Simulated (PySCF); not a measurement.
A GIAO shielding run with PySCF 2.14.0 with density-fitted response routines (density fitting, non-relativistic, gas phase) on SMILES FC[Si@@H]1C[C@H](C(F)(F)F)N1, C4H7F4NSi:

```
$ OMP_NUM_THREADS=1 python probes_run.py task.json out

{"job": {"kind": "nmr", "xc": "PBE0", "basis": "pcSseg-1"}, "charge": 0, "multiplicity": 1}
F      3.544443     0.410602     0.637051
C      2.395716    -0.355477     0.633241
Si     1.179520     0.309142    -0.687033
C     -0.358240     1.314337    -0.139409
C     -1.218394     0.122497    -0.577532
C     -1.981752    -0.502814     0.583629
F     -2.923583     0.315025     1.077573
F     -2.609806    -1.635143     0.222452
F     -1.176740    -0.824744     1.606593
N     -0.148490    -0.737616    -1.015800
H      1.997211    -0.326069     1.650380
H      2.713219    -1.378537     0.417465
H      1.905637     0.830204    -1.844217
H     -0.571443     2.211275    -0.709427
H     -0.465087     1.546665     0.915543
H     -1.953931     0.350618    -1.358544
H     -0.335278    -1.637935    -1.421874
```

Hardware: 1 thread of an Intel Xeon, shared host. The job also computes population analyses, field gradients, ring-centre shieldings.

Question: How large is the calculation?

Answer: 88 electrons, 212 basis functions and 1119 auxiliary functions.

Question: How long does it take, and how much memory does it need?

Answer: 100 s of wall time, with 13 SCF cycles and 5 response iterations; peak memory 0.94 GiB. Times on a shared host scatter by some tens of per cent.
